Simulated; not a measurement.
Consider the formal exchange of groups at a Zn–N bond: `[NH2][Zn][OH]` + `BC` → `C[BH][Zn][OH]` + NH₃.

Computed with an electronic-structure code on PBE0-D4/def2-TZVP structures; ΔE is electronic, products minus reactants. CCSD(T)/CBS adds triple-zeta CCSD(T) − MP2 to the extrapolated MP2 energy (def2 sets, frozen cores). This one scheme is used for every species. Functionals use def2-TZVPP. Scalar relativity is left out up to krypton. Each species was taken in one conformer, which may not be the lowest.

```csv
level,ΔE (eV)
r2SCANh-D4,0.16
LC-ωPBE,0.21
```

Q: What does CCSD(T)/CBS give? (Best estimate.)

A: Computed: +0.22 eV. The listed levels differ from it by -0.06, -0.01 eV.

Largest T1 diagnostic among the species: 0.017.

At CCSD(T), def2-SVP lies −0.10 eV from the extrapolated value and def2-TZVPP +0.01 eV. From PBE to PBE0 (25 % exact exchange), in def2-TZVPP and without D4, ΔE moves by +0.05 eV. In def2-TZVPP, CCSD(T) changes the Hartree–Fock value by −0.11 eV (the triples alone add −0.02 eV) and MP2 changes it by −0.05 eV.

CCSD(T)/CBS has its own doubt, a few kJ/mol, so smaller differences from it don't rank the levels.

Wall-clock times of runs on species here (4 to 9 atoms): CCSD(T)/def2-SVP single point (2 runs), 0.51 to 0.81 s each on 2 threads; PBE0-D4/def2-TZVP vibrational analysis (4 runs), 7.5 to 66 s each on 2 to 4 threads. They ran on AMD EPYC 7R13 or Intel Xeon Platinum 8488C (where recorded). Some hosts were shared, and the program was a development build.
